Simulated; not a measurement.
Nd(SMe)3 (C₃H₉NdS₃), 16 atoms. Hardware: 4 threads of AMD EPYC 7R43 on a shared host.

In the def2 sets Nd takes a core potential; there is no spin–orbit coupling. Correlated methods freeze 22 core orbitals; core or outer-core shells of Nd are correlated, in sets that lack core-valence functions. With an open 4f shell the SCF may have ended on a state above the lowest.

(1) How many basis functions does each of these runs have, and roughly what does it cost? PBE-D4/def2-TZVP, charge 0 quartet, energy and forces, from earlier orbitals; PBE-D4/def2-SVP, charge 0 quartet, energy, from earlier orbitals; PBE-D4/def2-SVP, charge 0 quartet, relaxation, 18 steps; r2SCAN-D4/def2-TZVP, charge 0 quartet, energy and forces, from earlier orbitals; PBE0-D4/def2-SVP, charge 0 quartet, energy with a search over starts; MP2/def2-SVP, charge 0 quartet, energy, from earlier orbitals; PBE0-D4/def2-TZVP, charge 0 quartet, energy, from earlier orbitals; r2SCANh-D4/def2-TZVP, charge 0 quartet, energy, from earlier orbitals; PBE0-D4/def2-SVP, charge 0 quartet, energy, from earlier orbitals.

## Answers

(1) Other jobs shared the machine, so times can vary by a factor of up to 3.

```json
{"run": "PBE-D4/def2-SVP, charge 0 quartet, energy, from earlier orbitals", "functions": "219", "fitting or Cholesky vectors": "2245", "wall time": "39 s", "peak host memory (GiB)": "1"}
{"run": "MP2/def2-SVP, charge 0 quartet, energy, from earlier orbitals", "functions": "219", "fitting or Cholesky vectors": "2054", "wall time": "47 s", "peak host memory (GiB)": "1.4"}
{"run": "PBE0-D4/def2-SVP, charge 0 quartet, energy, from earlier orbitals", "functions": "219", "fitting or Cholesky vectors": "2054", "wall time": "75 s", "peak host memory (GiB)": "1.3"}
{"run": "PBE-D4/def2-TZVP, charge 0 quartet, energy and forces, from earlier orbitals", "functions": "351", "fitting or Cholesky vectors": "2501", "wall time": "1.8 min", "peak host memory (GiB)": "2.2"}
{"run": "PBE0-D4/def2-SVP, charge 0 quartet, energy with a search over starts", "functions": "219", "fitting or Cholesky vectors": "2054", "wall time": "2.1 min", "peak host memory (GiB)": "1.6"}
{"run": "PBE0-D4/def2-TZVP, charge 0 quartet, energy, from earlier orbitals", "functions": "351", "fitting or Cholesky vectors": "2675", "wall time": "4 min", "peak host memory (GiB)": "3.8"}
{"run": "PBE-D4/def2-SVP, charge 0 quartet, relaxation, 18 steps", "functions": "219", "fitting or Cholesky vectors": "2245", "wall time": "4.6 min", "peak host memory (GiB)": "1"}
{"run": "r2SCANh-D4/def2-TZVP, charge 0 quartet, energy, from earlier orbitals", "functions": "351", "fitting or Cholesky vectors": "2570", "wall time": "5.3 min", "peak host memory (GiB)": "3.7"}
{"run": "r2SCAN-D4/def2-TZVP, charge 0 quartet, energy and forces, from earlier orbitals", "functions": "351", "fitting or Cholesky vectors": "2501", "wall time": "6.4 min", "peak host memory (GiB)": "2.3"}
```
